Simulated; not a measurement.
CH6FNSi, SMILES `NC(F)[SiH3]`, charge 0, multiplicity 1.

Task: Give a relaxed structure at PBE0-D4/def2-TZVP (the Gaussian-basis code of the program). (Estimate.)

Result: the program gave:
Z-matrix (Å, degrees):
```
C
F 1 1.424
Si 1 1.905 2 107.5
N 1 1.404 2 112.9 3 -123.3
H 1 1.095 2 104.9 3 118.2
H 3 1.484 1 110.0 2 45.0
H 3 1.488 1 108.0 2 -75.0
H 3 1.485 1 109.4 2 165.8
H 4 1.010 1 113.5 2 64.1
H 4 1.011 1 113.8 2 -62.9
```
This is one stationary point; other conformers may exist.

Wall times of runs on this molecule (10 atoms): PBE0-D4/def2-TZVP relaxation, 31 s; PBE0-D4/def2-TZVP vibrational analysis, 2.5 min. They ran on 2 threads of Arm Neoverse V1. The hosts were shared, and the program was a development build.
